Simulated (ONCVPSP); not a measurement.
PBE ONCV dataset for Tm, scalar-relativistic all-electron reference.

ONCVPSP 4.0.1 input, shortened (lines: element, Z, core and valence counts, functional; n l f; lmax; l rc ep ncon nbas qcut; lloc lpopt rc5 dvloc0; l nproj debl; icmod fcfact rcfact), PBE, scalar-relativistic:

```
  Tm 69.00    9    4        4      upf
    1    0    2.00
    2    0    2.00
    2    1    6.00
    3    0    2.00
    3    1    6.00
    3    2   10.00
    4    0    2.00
    4    1    6.00
    4    2   10.00
    4    3   13.00
    5    0    2.00
    5    1    6.00
    6    0    2.00
    3
    0    1.65    0.00    4    7    9.40
    1    1.45    0.00    4    7    6.10
    2    1.25    0.21    3    7    8.90
    3    0.90    0.00    5    9   20.00
    4    3    0.60    1.00
    0    2    3.70
    1    2    3.00
    2    2    0.90
    3    2    3.90
    0    0.00    0.00
```

All-electron outer shells of the reference configuration (PBE, scalar-relativistic, ld1.x):

| shell | level (eV) | outermost node (bohr) | outermost maximum (bohr) |
| --- | --- | --- | --- |
| 5s | -53.37 | 0.59 | 1.10 |
| 5p | -26.90 | 0.63 | 1.26 |
| 6s | -3.87 | 1.49 | 3.33 |
| 4f | -3.09 | – | 0.50 |

Is a potential produced?

No. ONCVPSP 4.0.1 stopped with "ERROR pspot: first pseudo wave function has node, program will stop": the optimised pseudo-wave of the first projector has a node, so the radial equation cannot be inverted for a potential. It happened in the s channel.

The ONCVPSP run behind this lasted 0.29 s of wall time on one thread (processor not recorded).
